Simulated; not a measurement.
Molecular dynamics of H8O4SiSn

Input file:

```yaml
crystal:
  periodic: [false, false, false]
  atoms:
    - { symbol: Sn, position_ang: [0.038036, 0.088508, 0.054082] }
    - { symbol: O, position_ang: [-0.094298, -0.096741, 2.119899] }
    - { symbol: H, position_ang: [-0.890773, -0.194378, 2.634294] }
    - { symbol: O, position_ang: [1.804339, -0.314877, -0.65019] }
    - { symbol: H, position_ang: [1.844145, -0.98524, -1.317868] }
    - { symbol: O, position_ang: [-1.10514, 1.45667, -0.712154] }
    - { symbol: H, position_ang: [-1.82909, 1.124079, -1.225271] }
    - { symbol: O, position_ang: [-1.02433, -1.481945, -0.425706] }
    - { symbol: H, position_ang: [-0.797253, -2.32903, -0.074808] }
    - { symbol: Si, position_ang: [1.514805, 2.408427, 1.319297] }
    - { symbol: H, position_ang: [2.856668, 2.196037, 1.920339] }
    - { symbol: H, position_ang: [1.702998, 2.836454, -0.089153] }
    - { symbol: H, position_ang: [0.849579, 3.527573, 2.040318] }
    - { symbol: H, position_ang: [0.502113, 0.954364, 1.981222] }
basis:
  gaussian: { orbitals: def2-SVP }
hamiltonian:
  xc: hf
md:
  timestep: 0.5
  n_steps: 200
  ensemble: nve
  temperature: 300.0
  initial_velocities: maxwell_boltzmann
  seed: 3268
```

Launched with:

```bash
$ dft run input.yaml --threads 4 --pin off --max-ram 5120MiB --backend cpu --events-out ev --progress --plain --runs-dir out
```

It starts at the highest image of a converged band. Of that band: The profile has 2 maxima (images 4, 7) with wells between them (image 6): this band takes more than one step, which may be the mechanism or a detour left from its start path. Neighbouring images differ by up to 2.6 eV, so the band resolves the path poorly. A vibrational analysis at the climbing image gives one clearly imaginary mode, 1906i cm⁻¹: a first-order saddle point.

Output, in part (one step line in 3, the closing report, with atoms numbered from 0):

```
md step     0: t =     0.00 fs  T =   300.0 K  F+E_penalty+E_count = -21932.11696297 eV  E_kin = 0.465336 eV  conserved = -21931.65162698 eV  (31 SCF iters)
md step     3: t =     1.50 fs  T =   198.2 K  F+E_penalty+E_count = -21931.95432242 eV  E_kin = 0.307372 eV  conserved = -21931.64694995 eV  (26 SCF iters)
md step     6: t =     3.00 fs  T =   172.3 K  F+E_penalty+E_count = -21931.91501848 eV  E_kin = 0.267316 eV  conserved = -21931.64770238 eV  (26 SCF iters)
md step     9: t =     4.50 fs  T =   210.0 K  F+E_penalty+E_count = -21931.97537991 eV  E_kin = 0.325729 eV  conserved = -21931.64965080 eV  (26 SCF iters)
md step    12: t =     6.00 fs  T =   193.9 K  F+E_penalty+E_count = -21931.94701799 eV  E_kin = 0.300733 eV  conserved = -21931.64628466 eV  (26 SCF iters)
md step    15: t =     7.50 fs  T =   296.5 K  F+E_penalty+E_count = -21932.10985151 eV  E_kin = 0.459892 eV  conserved = -21931.64995978 eV  (24 SCF iters)
md step    18: t =     9.00 fs  T =   309.3 K  F+E_penalty+E_count = -21932.12910487 eV  E_kin = 0.479684 eV  conserved = -21931.64942065 eV  (40 SCF iters)
md step    21: t =    10.50 fs  T =   266.5 K  F+E_penalty+E_count = -21932.06085990 eV  E_kin = 0.413312 eV  conserved = -21931.64754766 eV  (62 SCF iters)
md step    24: t =    12.00 fs  T =   375.5 K  F+E_penalty+E_count = -21932.23130909 eV  E_kin = 0.582380 eV  conserved = -21931.64892891 eV  (39 SCF iters)
md step    27: t =    13.50 fs  T =   498.6 K  F+E_penalty+E_count = -21932.42428262 eV  E_kin = 0.773465 eV  conserved = -21931.65081738 eV  (38 SCF iters)
md step    30: t =    15.00 fs  T =   516.2 K  F+E_penalty+E_count = -21932.44966933 eV  E_kin = 0.800704 eV  conserved = -21931.64896514 eV  (40 SCF iters)
md step    33: t =    16.50 fs  T =   540.6 K  F+E_penalty+E_count = -21932.48725173 eV  E_kin = 0.838472 eV  conserved = -21931.64878016 eV  (40 SCF iters)
md step    36: t =    18.00 fs  T =   627.2 K  F+E_penalty+E_count = -21932.62069411 eV  E_kin = 0.972881 eV  conserved = -21931.64781293 eV  (39 SCF iters)
md step    39: t =    19.50 fs  T =   769.7 K  F+E_penalty+E_count = -21932.84671626 eV  E_kin = 1.193952 eV  conserved = -21931.65276387 eV  (25 SCF iters)
md step    42: t =    21.00 fs  T =   802.9 K  F+E_penalty+E_count = -21932.89359380 eV  E_kin = 1.245402 eV  conserved = -21931.64819174 eV  (26 SCF iters)
md step    45: t =    22.50 fs  T =   896.2 K  F+E_penalty+E_count = -21933.04181408 eV  E_kin = 1.390159 eV  conserved = -21931.65165469 eV  (24 SCF iters)
md step    48: t =    24.00 fs  T =   838.0 K  F+E_penalty+E_count = -21932.94868208 eV  E_kin = 1.299861 eV  conserved = -21931.64882076 eV  (25 SCF iters)
md step    51: t =    25.50 fs  T =   841.2 K  F+E_penalty+E_count = -21932.95062270 eV  E_kin = 1.304732 eV  conserved = -21931.64589116 eV  (25 SCF iters)
md step    54: t =    27.00 fs  T =  1053.7 K  F+E_penalty+E_count = -21933.28840414 eV  E_kin = 1.634423 eV  conserved = -21931.65398094 eV  (26 SCF iters)
md step    57: t =    28.50 fs  T =  1038.5 K  F+E_penalty+E_count = -21933.25735214 eV  E_kin = 1.610820 eV  conserved = -21931.64653200 eV  (25 SCF iters)
md step    60: t =    30.00 fs  T =  1130.7 K  F+E_penalty+E_count = -21933.40634730 eV  E_kin = 1.753825 eV  conserved = -21931.65252255 eV  (24 SCF iters)
md step    63: t =    31.50 fs  T =  1117.5 K  F+E_penalty+E_count = -21933.38418530 eV  E_kin = 1.733394 eV  conserved = -21931.65079092 eV  (25 SCF iters)
md step    66: t =    33.00 fs  T =  1006.9 K  F+E_penalty+E_count = -21933.20716903 eV  E_kin = 1.561762 eV  conserved = -21931.64540690 eV  (26 SCF iters)
md step    69: t =    34.50 fs  T =  1173.7 K  F+E_penalty+E_count = -21933.47073720 eV  E_kin = 1.820620 eV  conserved = -21931.65011720 eV  (26 SCF iters)
md step    72: t =    36.00 fs  T =  1258.7 K  F+E_penalty+E_count = -21933.60638414 eV  E_kin = 1.952377 eV  conserved = -21931.65400674 eV  (24 SCF iters)
md step    75: t =    37.50 fs  T =  1176.7 K  F+E_penalty+E_count = -21933.47224687 eV  E_kin = 1.825147 eV  conserved = -21931.64709993 eV  (26 SCF iters)
md step    78: t =    39.00 fs  T =  1259.9 K  F+E_penalty+E_count = -21933.60744643 eV  E_kin = 1.954316 eV  conserved = -21931.65313053 eV  (24 SCF iters)
md step    81: t =    40.50 fs  T =  1121.1 K  F+E_penalty+E_count = -21933.38584617 eV  E_kin = 1.738997 eV  conserved = -21931.64684869 eV  (26 SCF iters)
md step    84: t =    42.00 fs  T =  1163.8 K  F+E_penalty+E_count = -21933.45150812 eV  E_kin = 1.805134 eV  conserved = -21931.64637389 eV  (26 SCF iters)
md step    87: t =    43.50 fs  T =  1356.2 K  F+E_penalty+E_count = -21933.76051523 eV  E_kin = 2.103700 eV  conserved = -21931.65681530 eV  (25 SCF iters)
md step    90: t =    45.00 fs  T =  1210.9 K  F+E_penalty+E_count = -21933.52201240 eV  E_kin = 1.878293 eV  conserved = -21931.64371916 eV  (25 SCF iters)
md step    93: t =    46.50 fs  T =  1327.2 K  F+E_penalty+E_count = -21933.71267659 eV  E_kin = 2.058668 eV  conserved = -21931.65400866 eV  (26 SCF iters)
md step    96: t =    48.00 fs  T =  1271.5 K  F+E_penalty+E_count = -21933.62111018 eV  E_kin = 1.972297 eV  conserved = -21931.64881320 eV  (41 SCF iters)
md step    99: t =    49.50 fs  T =  1251.6 K  F+E_penalty+E_count = -21933.58711320 eV  E_kin = 1.941406 eV  conserved = -21931.64570767 eV  (30 SCF iters)
md step   102: t =    51.00 fs  T =  1462.5 K  F+E_penalty+E_count = -21933.92279354 eV  E_kin = 2.268479 eV  conserved = -21931.65431415 eV  (41 SCF iters)
md step   105: t =    52.50 fs  T =  1355.5 K  F+E_penalty+E_count = -21933.75110579 eV  E_kin = 2.102492 eV  conserved = -21931.64861383 eV  (39 SCF iters)
md step   108: t =    54.00 fs  T =  1356.9 K  F+E_penalty+E_count = -21933.75463602 eV  E_kin = 2.104687 eV  conserved = -21931.64994951 eV  (40 SCF iters)
md step   111: t =    55.50 fs  T =  1455.6 K  F+E_penalty+E_count = -21933.91055142 eV  E_kin = 2.257880 eV  conserved = -21931.65267172 eV  (39 SCF iters)
md step   114: t =    57.00 fs  T =  1332.5 K  F+E_penalty+E_count = -21933.71264611 eV  E_kin = 2.066906 eV  conserved = -21931.64574051 eV  (29 SCF iters)
md step   117: t =    58.50 fs  T =  1438.0 K  F+E_penalty+E_count = -21933.88072507 eV  E_kin = 2.230523 eV  conserved = -21931.65020214 eV  (41 SCF iters)
md step   120: t =    60.00 fs  T =  1430.1 K  F+E_penalty+E_count = -21933.87444603 eV  E_kin = 2.218222 eV  conserved = -21931.65622407 eV  (38 SCF iters)
md step   123: t =    61.50 fs  T =  1188.1 K  F+E_penalty+E_count = -21933.48558667 eV  E_kin = 1.842908 eV  conserved = -21931.64267849 eV  (29 SCF iters)
md step   126: t =    63.00 fs  T =  1344.1 K  F+E_penalty+E_count = -21933.74015397 eV  E_kin = 2.084880 eV  conserved = -21931.65527370 eV  (38 SCF iters)
md step   129: t =    64.50 fs  T =  1205.4 K  F+E_penalty+E_count = -21933.51756920 eV  E_kin = 1.869675 eV  conserved = -21931.64789418 eV  (40 SCF iters)
md step   132: t =    66.00 fs  T =  1146.6 K  F+E_penalty+E_count = -21933.42534139 eV  E_kin = 1.778494 eV  conserved = -21931.64684774 eV  (28 SCF iters)
md step   135: t =    67.50 fs  T =  1220.2 K  F+E_penalty+E_count = -21933.54853229 eV  E_kin = 1.892663 eV  conserved = -21931.65586908 eV  (38 SCF iters)
md step   138: t =    69.00 fs  T =   980.5 K  F+E_penalty+E_count = -21933.16330911 eV  E_kin = 1.520810 eV  conserved = -21931.64249910 eV  (29 SCF iters)
md step   141: t =    70.50 fs  T =  1134.6 K  F+E_penalty+E_count = -21933.41387116 eV  E_kin = 1.759886 eV  conserved = -21931.65398494 eV  (37 SCF iters)
md step   144: t =    72.00 fs  T =  1168.9 K  F+E_penalty+E_count = -21933.46387774 eV  E_kin = 1.813162 eV  conserved = -21931.65071576 eV  (37 SCF iters)
md step   147: t =    73.50 fs  T =  1078.5 K  F+E_penalty+E_count = -21933.31859256 eV  E_kin = 1.672864 eV  conserved = -21931.64572856 eV  (28 SCF iters)
md step   150: t =    75.00 fs  T =  1219.8 K  F+E_penalty+E_count = -21933.54451701 eV  E_kin = 1.892110 eV  conserved = -21931.65240706 eV  (38 SCF iters)
md step   153: t =    76.50 fs  T =  1163.6 K  F+E_penalty+E_count = -21933.45511518 eV  E_kin = 1.804936 eV  conserved = -21931.65017897 eV  (39 SCF iters)
md step   156: t =    78.00 fs  T =  1216.9 K  F+E_penalty+E_count = -21933.53674259 eV  E_kin = 1.887551 eV  conserved = -21931.64919130 eV  (28 SCF iters)
md step   159: t =    79.50 fs  T =  1382.2 K  F+E_penalty+E_count = -21933.79842595 eV  E_kin = 2.143965 eV  conserved = -21931.65446075 eV  (38 SCF iters)
md step   162: t =    81.00 fs  T =  1219.8 K  F+E_penalty+E_count = -21933.53693441 eV  E_kin = 1.892015 eV  conserved = -21931.64491956 eV  (29 SCF iters)
md step   165: t =    82.50 fs  T =  1346.7 K  F+E_penalty+E_count = -21933.73765688 eV  E_kin = 2.088896 eV  conserved = -21931.64876072 eV  (29 SCF iters)
md step   168: t =    84.00 fs  T =  1495.6 K  F+E_penalty+E_count = -21933.97472086 eV  E_kin = 2.319865 eV  conserved = -21931.65485541 eV  (36 SCF iters)
md step   171: t =    85.50 fs  T =  1466.4 K  F+E_penalty+E_count = -21933.91812911 eV  E_kin = 2.274521 eV  conserved = -21931.64360765 eV  (29 SCF iters)
md step   174: t =    87.00 fs  T =  1722.8 K  F+E_penalty+E_count = -21934.32884549 eV  E_kin = 2.672340 eV  conserved = -21931.65650547 eV  (40 SCF iters)
md step   177: t =    88.50 fs  T =  1606.2 K  F+E_penalty+E_count = -21934.13848978 eV  E_kin = 2.491453 eV  conserved = -21931.64703642 eV  (39 SCF iters)
md step   180: t =    90.00 fs  T =  1621.7 K  F+E_penalty+E_count = -21934.16157287 eV  E_kin = 2.515393 eV  conserved = -21931.64617945 eV  (30 SCF iters)
md step   183: t =    91.50 fs  T =  1835.3 K  F+E_penalty+E_count = -21934.50249189 eV  E_kin = 2.846777 eV  conserved = -21931.65571474 eV  (35 SCF iters)
md step   186: t =    93.00 fs  T =  1701.3 K  F+E_penalty+E_count = -21934.28417778 eV  E_kin = 2.638884 eV  conserved = -21931.64529354 eV  (39 SCF iters)
md step   189: t =    94.50 fs  T =  1778.9 K  F+E_penalty+E_count = -21934.41425629 eV  E_kin = 2.759304 eV  conserved = -21931.65495188 eV  (37 SCF iters)
md step   192: t =    96.00 fs  T =  1665.4 K  F+E_penalty+E_count = -21934.23301948 eV  E_kin = 2.583194 eV  conserved = -21931.64982586 eV  (38 SCF iters)
md step   195: t =    97.50 fs  T =  1497.9 K  F+E_penalty+E_count = -21933.96819531 eV  E_kin = 2.323368 eV  conserved = -21931.64482775 eV  (64 SCF iters)
md step   198: t =    99.00 fs  T =  1647.8 K  F+E_penalty+E_count = -21934.20842584 eV  E_kin = 2.555890 eV  conserved = -21931.65253540 eV  (40 SCF iters)
md step   200: t =   100.00 fs  T =  1658.7 K  F+E_penalty+E_count = -21934.22781338 eV  E_kin = 2.572810 eV  conserved = -21931.65500296 eV  (63 SCF iters)
Total energy: -21934.22781338 eV, -806.0680045883 hartree
Atom 0 at     0.191933     0.357720    -0.140198 Å, force     0.215657    -0.296634     0.001142 eV/Å
Atom 1 at    -0.982757    -1.349619     3.530183 Å, force    -1.328573     2.441426    -1.602674 eV/Å
Atom 2 at    -1.074374    -1.221457     2.556577 Å, force     0.379685    -0.756561     1.828980 eV/Å
Atom 3 at     1.536789    -0.744139    -1.146606 Å, force    -0.596829     1.025541     0.658812 eV/Å
Atom 4 at     1.200757    -1.326340    -1.800335 Å, force    -0.138398    -0.324001    -0.413674 eV/Å
Atom 5 at    -1.204855     1.229794    -1.248575 Å, force     0.077494    -0.495804     0.185355 eV/Å
Atom 6 at    -2.082641     0.904078    -1.441887 Å, force     0.697486    -0.053225     0.248713 eV/Å
Atom 7 at    -0.695855    -1.254216     0.756814 Å, force    -0.035301     2.046648    -0.477393 eV/Å
Atom 8 at    -0.165309    -2.010369     0.620160 Å, force     0.475860    -0.746571    -0.125592 eV/Å
Atom 9 at     1.467536     2.400273     1.163017 Å, force    -1.526894    -0.771820     1.527007 eV/Å
Atom 10 at     2.195789     1.776178     2.291917 Å, force     0.708660    -0.210197    -0.564266 eV/Å
Atom 11 at     2.217191     3.356341     0.318944 Å, force    -0.155652    -0.244941    -0.020033 eV/Å
Atom 12 at     0.403794     2.994139     2.096750 Å, force     0.294832     0.122550    -1.220681 eV/Å
Atom 13 at    -0.546592    -2.134624     3.701355 Å, force     0.931973    -1.736410    -0.025697 eV/Å
Dipole moment:     0.308842     0.006766    -0.475703 e Å
```

All steps were run. The conserved energy stayed within 0.68 meV per atom of its start (net change -0.24 meV per atom), so the integration is sound. The kinetic energy rose, since the run started high on the potential surface and went downhill. It ends in pieces (H2O + H6O3SiSn), so much of that is their flight and rotation, not heat. A run of 0.1 ps of so small a system gives no equilibrium averages. The orbitals stay closed-shell, which can raise the energy where a bond breaks towards radicals; this wasn't checked here.

Between its relaxed ends the band would form Sn1–Si10, O2–H14 and break Sn1–O2, Si10–H14. These pairs go: Sn1–Si10 3.03 → 2.74 Å, O2–H14 1.22 → 0.91 Å, Sn1–O2 2.08 → 4.22 Å, Si10–H14 1.89 → 5.57 Å. In the last frame they stand as after the step (other bonds may differ from the relaxed reactants and products). It ends as H2O + H6O3SiSn. Pairs count as bonded within 1.25 times the sum of covalent radii (0.12 Å more for H–H).

Last frame:

```xyz
14
Properties=species:S:1:pos:R:3
Sn 0.192 0.358 -0.140
O -0.983 -1.350 3.530
H -1.074 -1.222 2.557
O 1.537 -0.744 -1.147
H 1.201 -1.326 -1.800
O -1.205 1.230 -1.249
H -2.083 0.904 -1.442
O -0.696 -1.254 0.757
H -0.165 -2.010 0.620
Si 1.468 2.400 1.163
H 2.196 1.776 2.292
H 2.217 3.356 0.319
H 0.404 2.994 2.097
H -0.547 -2.135 3.701
```

Run time: 5.6 min on 4 threads of Arm Neoverse V2, with other jobs on the host, peak memory 0.4 GiB.
